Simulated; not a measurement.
Molecular dynamics of CH₅F₃Si

The input (input.yaml):

```yaml
crystal:
  periodic: [false, false, false]
  atoms:
    - { symbol: Si, position_ang: [-0.64703, 0.54436, 0.604053] }
    - { symbol: C, position_ang: [0.550276, -0.573235, -0.839471] }
    - { symbol: F, position_ang: [-1.485617, -0.428012, 1.620568] }
    - { symbol: F, position_ang: [-1.82178, 0.784529, -0.510871] }
    - { symbol: F, position_ang: [-0.157297, 2.098786, 0.765221] }
    - { symbol: H, position_ang: [0.852244, -0.283792, 0.485601] }
    - { symbol: H, position_ang: [0.757691, 0.104301, 1.485041] }
    - { symbol: H, position_ang: [1.528882, -1.096738, -0.859797] }
    - { symbol: H, position_ang: [-0.190061, -1.335498, -1.118527] }
    - { symbol: H, position_ang: [0.612591, 0.185299, -1.631716] }
magnetization:
  spin_polarized: true
basis:
  gaussian: { orbitals: STO-3G }
hamiltonian:
  xc: lda
md:
  timestep: 0.5
  n_steps: 200
  ensemble: nve
  temperature: 300.0
  initial_velocities: maxwell_boltzmann
  seed: 11657
```

Run as:

```bash
$ dft run input.yaml --threads 1 --pin off --max-ram 2048MiB --backend cpu --events-out ev --progress --plain --runs-dir out
```

It starts at the highest image of a converged band. Of that band: Neighbouring images differ by up to 3.2 eV, so the band resolves the path poorly. A vibrational analysis at the climbing image gives one clearly imaginary mode, 1944i cm⁻¹: a first-order saddle point.

Output, in part (one step line in 4, the closing report, with atoms numbered from 0):

```
md step     0: t =     0.00 fs  T =   300.0 K  F+E_penalty+E_count = -16823.84359622 eV  E_kin = 0.310224 eV  conserved = -16823.53337222 eV  (24 SCF iters)
md step     4: t =     2.00 fs  T =   250.6 K  F+E_penalty+E_count = -16823.79178540 eV  E_kin = 0.259105 eV  conserved = -16823.53268022 eV  (27 SCF iters)
md step     8: t =     4.00 fs  T =   232.4 K  F+E_penalty+E_count = -16823.77226344 eV  E_kin = 0.240300 eV  conserved = -16823.53196325 eV  (27 SCF iters)
md step    12: t =     6.00 fs  T =   436.8 K  F+E_penalty+E_count = -16823.98264688 eV  E_kin = 0.451695 eV  conserved = -16823.53095186 eV  (27 SCF iters)
md step    16: t =     8.00 fs  T =  1088.5 K  F+E_penalty+E_count = -16824.65814728 eV  E_kin = 1.125616 eV  conserved = -16823.53253095 eV  (26 SCF iters)
md step    20: t =    10.00 fs  T =  1928.1 K  F+E_penalty+E_count = -16825.52776832 eV  E_kin = 1.993774 eV  conserved = -16823.53399444 eV  (26 SCF iters)
md step    24: t =    12.00 fs  T =  2653.6 K  F+E_penalty+E_count = -16826.28078500 eV  E_kin = 2.744078 eV  conserved = -16823.53670676 eV  (27 SCF iters)
md step    28: t =    14.00 fs  T =  2982.7 K  F+E_penalty+E_count = -16826.61747249 eV  E_kin = 3.084394 eV  conserved = -16823.53307894 eV  (27 SCF iters)
md step    32: t =    16.00 fs  T =  3259.3 K  F+E_penalty+E_count = -16826.90518170 eV  E_kin = 3.370388 eV  conserved = -16823.53479357 eV  (27 SCF iters)
md step    36: t =    18.00 fs  T =  3465.3 K  F+E_penalty+E_count = -16827.11737451 eV  E_kin = 3.583432 eV  conserved = -16823.53394230 eV  (27 SCF iters)
md step    40: t =    20.00 fs  T =  3634.7 K  F+E_penalty+E_count = -16827.29159888 eV  E_kin = 3.758607 eV  conserved = -16823.53299205 eV  (27 SCF iters)
md step    44: t =    22.00 fs  T =  3780.1 K  F+E_penalty+E_count = -16827.44393765 eV  E_kin = 3.908916 eV  conserved = -16823.53502186 eV  (27 SCF iters)
md step    48: t =    24.00 fs  T =  3743.3 K  F+E_penalty+E_count = -16827.40304407 eV  E_kin = 3.870887 eV  conserved = -16823.53215678 eV  (27 SCF iters)
md step    52: t =    26.00 fs  T =  3689.0 K  F+E_penalty+E_count = -16827.34871944 eV  E_kin = 3.814723 eV  conserved = -16823.53399654 eV  (24 SCF iters)
md step    56: t =    28.00 fs  T =  3602.6 K  F+E_penalty+E_count = -16827.25835328 eV  E_kin = 3.725418 eV  conserved = -16823.53293558 eV  (25 SCF iters)
md step    60: t =    30.00 fs  T =  3594.4 K  F+E_penalty+E_count = -16827.24965126 eV  E_kin = 3.716929 eV  conserved = -16823.53272247 eV  (23 SCF iters)
md step    64: t =    32.00 fs  T =  3660.5 K  F+E_penalty+E_count = -16827.32038637 eV  E_kin = 3.785200 eV  conserved = -16823.53518664 eV  (22 SCF iters)
md step    68: t =    34.00 fs  T =  3637.7 K  F+E_penalty+E_count = -16827.29423321 eV  E_kin = 3.761714 eV  conserved = -16823.53251941 eV  (26 SCF iters)
md step    72: t =    36.00 fs  T =  3679.6 K  F+E_penalty+E_count = -16827.34015822 eV  E_kin = 3.805047 eV  conserved = -16823.53511149 eV  (26 SCF iters)
md step    76: t =    38.00 fs  T =  3623.3 K  F+E_penalty+E_count = -16827.28069750 eV  E_kin = 3.746778 eV  conserved = -16823.53391992 eV  (26 SCF iters)
md step    80: t =    40.00 fs  T =  3526.4 K  F+E_penalty+E_count = -16827.17941766 eV  E_kin = 3.646609 eV  conserved = -16823.53280838 eV  (27 SCF iters)
md step    84: t =    42.00 fs  T =  3461.8 K  F+E_penalty+E_count = -16827.11458997 eV  E_kin = 3.579815 eV  conserved = -16823.53477490 eV  (26 SCF iters)
md step    88: t =    44.00 fs  T =  3283.8 K  F+E_penalty+E_count = -16826.92740698 eV  E_kin = 3.395712 eV  conserved = -16823.53169515 eV  (27 SCF iters)
md step    92: t =    46.00 fs  T =  3185.1 K  F+E_penalty+E_count = -16826.82754406 eV  E_kin = 3.293651 eV  conserved = -16823.53389336 eV  (27 SCF iters)
md step    96: t =    48.00 fs  T =  3094.2 K  F+E_penalty+E_count = -16826.73265979 eV  E_kin = 3.199645 eV  conserved = -16823.53301457 eV  (26 SCF iters)
md step   100: t =    50.00 fs  T =  3052.2 K  F+E_penalty+E_count = -16826.68929364 eV  E_kin = 3.156221 eV  conserved = -16823.53307287 eV  (27 SCF iters)
md step   104: t =    52.00 fs  T =  3015.5 K  F+E_penalty+E_count = -16826.65366546 eV  E_kin = 3.118245 eV  conserved = -16823.53542017 eV  (27 SCF iters)
md step   108: t =    54.00 fs  T =  2835.9 K  F+E_penalty+E_count = -16826.46455719 eV  E_kin = 2.932532 eV  conserved = -16823.53202532 eV  (27 SCF iters)
md step   112: t =    56.00 fs  T =  2804.1 K  F+E_penalty+E_count = -16826.43412543 eV  E_kin = 2.899615 eV  conserved = -16823.53451012 eV  (23 SCF iters)
md step   116: t =    58.00 fs  T =  2803.6 K  F+E_penalty+E_count = -16826.43243124 eV  E_kin = 2.899173 eV  conserved = -16823.53325788 eV  (23 SCF iters)
md step   120: t =    60.00 fs  T =  2880.7 K  F+E_penalty+E_count = -16826.51138997 eV  E_kin = 2.978861 eV  conserved = -16823.53252869 eV  (22 SCF iters)
md step   124: t =    62.00 fs  T =  3045.6 K  F+E_penalty+E_count = -16826.68434929 eV  E_kin = 3.149441 eV  conserved = -16823.53490833 eV  (28 SCF iters)
md step   128: t =    64.00 fs  T =  3060.7 K  F+E_penalty+E_count = -16826.69675599 eV  E_kin = 3.165029 eV  conserved = -16823.53172652 eV  (28 SCF iters)
md step   132: t =    66.00 fs  T =  3131.5 K  F+E_penalty+E_count = -16826.77232378 eV  E_kin = 3.238263 eV  conserved = -16823.53406097 eV  (28 SCF iters)
md step   136: t =    68.00 fs  T =  3192.6 K  F+E_penalty+E_count = -16826.83428838 eV  E_kin = 3.301450 eV  conserved = -16823.53283883 eV  (27 SCF iters)
md step   140: t =    70.00 fs  T =  3330.9 K  F+E_penalty+E_count = -16826.97764580 eV  E_kin = 3.444390 eV  conserved = -16823.53325565 eV  (28 SCF iters)
md step   144: t =    72.00 fs  T =  3472.3 K  F+E_penalty+E_count = -16827.12626561 eV  E_kin = 3.590619 eV  conserved = -16823.53564625 eV  (28 SCF iters)
md step   148: t =    74.00 fs  T =  3439.9 K  F+E_penalty+E_count = -16827.08928161 eV  E_kin = 3.557125 eV  conserved = -16823.53215693 eV  (27 SCF iters)
md step   152: t =    76.00 fs  T =  3538.1 K  F+E_penalty+E_count = -16827.19347883 eV  E_kin = 3.658678 eV  conserved = -16823.53480119 eV  (28 SCF iters)
md step   156: t =    78.00 fs  T =  3630.9 K  F+E_penalty+E_count = -16827.28798563 eV  E_kin = 3.754616 eV  conserved = -16823.53336998 eV  (26 SCF iters)
md step   160: t =    80.00 fs  T =  3762.0 K  F+E_penalty+E_count = -16827.42347714 eV  E_kin = 3.890240 eV  conserved = -16823.53323705 eV  (23 SCF iters)
md step   164: t =    82.00 fs  T =  3864.0 K  F+E_penalty+E_count = -16827.53116415 eV  E_kin = 3.995648 eV  conserved = -16823.53551633 eV  (25 SCF iters)
md step   168: t =    84.00 fs  T =  3699.8 K  F+E_penalty+E_count = -16827.35795208 eV  E_kin = 3.825846 eV  conserved = -16823.53210637 eV  (26 SCF iters)
md step   172: t =    86.00 fs  T =  3541.2 K  F+E_penalty+E_count = -16827.19614817 eV  E_kin = 3.661855 eV  conserved = -16823.53429360 eV  (25 SCF iters)
md step   176: t =    88.00 fs  T =  3387.1 K  F+E_penalty+E_count = -16827.03496699 eV  E_kin = 3.502535 eV  conserved = -16823.53243155 eV  (24 SCF iters)
md step   180: t =    90.00 fs  T =  3432.4 K  F+E_penalty+E_count = -16827.08244132 eV  E_kin = 3.549344 eV  conserved = -16823.53309770 eV  (27 SCF iters)
md step   184: t =    92.00 fs  T =  3580.2 K  F+E_penalty+E_count = -16827.23811209 eV  E_kin = 3.702256 eV  conserved = -16823.53585618 eV  (27 SCF iters)
md step   188: t =    94.00 fs  T =  3540.0 K  F+E_penalty+E_count = -16827.19329330 eV  E_kin = 3.660672 eV  conserved = -16823.53262081 eV  (28 SCF iters)
md step   192: t =    96.00 fs  T =  3540.3 K  F+E_penalty+E_count = -16827.19630248 eV  E_kin = 3.660933 eV  conserved = -16823.53536908 eV  (27 SCF iters)
md step   196: t =    98.00 fs  T =  3420.6 K  F+E_penalty+E_count = -16827.07059123 eV  E_kin = 3.537186 eV  conserved = -16823.53340498 eV  (27 SCF iters)
md step   200: t =   100.00 fs  T =  3300.8 K  F+E_penalty+E_count = -16826.94631142 eV  E_kin = 3.413307 eV  conserved = -16823.53300397 eV  (26 SCF iters)
Total energy: -16826.94633622 eV, -618.3788721423 hartree
Atom 0 at    -0.775614     0.553740     0.266631 Å, force    -3.394234     1.701563    -1.637030 eV/Å
Atom 1 at     0.244376    -0.365557    -1.031195 Å, force    -0.289442     1.096321     0.313330 eV/Å
Atom 2 at    -1.509195    -0.522517     1.355017 Å, force     1.412562     1.158001    -0.427557 eV/Å
Atom 3 at    -2.232598     1.009570    -0.502670 Å, force     1.683227    -0.386154     0.906074 eV/Å
Atom 4 at    -0.161334     2.150831     0.515727 Å, force    -0.458792    -2.486613     0.313620 eV/Å
Atom 5 at     8.988042    -3.711322    11.414729 Å, force    -0.684835     1.000389     1.437067 eV/Å
Atom 6 at     8.702545    -3.294282    12.013800 Å, force     0.684835    -1.000389    -1.437069 eV/Å
Atom 7 at     1.254721    -0.038047    -0.806995 Å, force     0.836027    -0.584786    -0.329221 eV/Å
Atom 8 at     0.089491    -1.425323    -0.934140 Å, force     0.378410    -0.961814     0.373264 eV/Å
Atom 9 at     0.017607    -0.134615    -2.088183 Å, force    -0.167758     0.463481     0.487523 eV/Å
Dipole moment:     0.275061    -0.127277     0.043958 e Å
```

All steps were run. The conserved energy stayed within 0.33 meV per atom of its start (net change 0.037 meV per atom), so the integration is sound. The system heated up, since it started high on the potential surface and ran downhill. A run of 0.1 ps of so small a system gives no equilibrium averages. The orbitals stay closed-shell, which can raise the energy where a bond breaks towards radicals; this wasn't checked here. Limits of this set-up: minimal basis.

The step under study would form Si1–H7, C2–H6 and break Si1–C2, H6–H7. These pairs go: Si1–H7 1.72 → 15.58 Å, C2–H6 1.39 → 15.57 Å, Si1–C2 2.18 → 1.89 Å, H6–H7 1.08 → 0.78 Å. In the last frame they stand as before the step (other bonds may differ from the relaxed reactants and products). Also parted: Si1–H6 1.72 → 15.42 Å. It ends as CH3F3Si + H2. Pairs count as bonded within 1.25 times the sum of covalent radii (0.12 Å more for H–H).

Last frame:

```xyz
10
Properties=species:S:1:pos:R:3
Si -0.776 0.554 0.267
C 0.244 -0.366 -1.031
F -1.509 -0.522 1.355
F -2.233 1.010 -0.503
F -0.161 2.151 0.516
H 8.988 -3.711 11.415
H 8.703 -3.294 12.014
H 1.255 -0.038 -0.807
H 0.089 -1.425 -0.934
H 0.018 -0.135 -2.088
```

The run took 2.7 min on 1 CPU thread of a shared host.
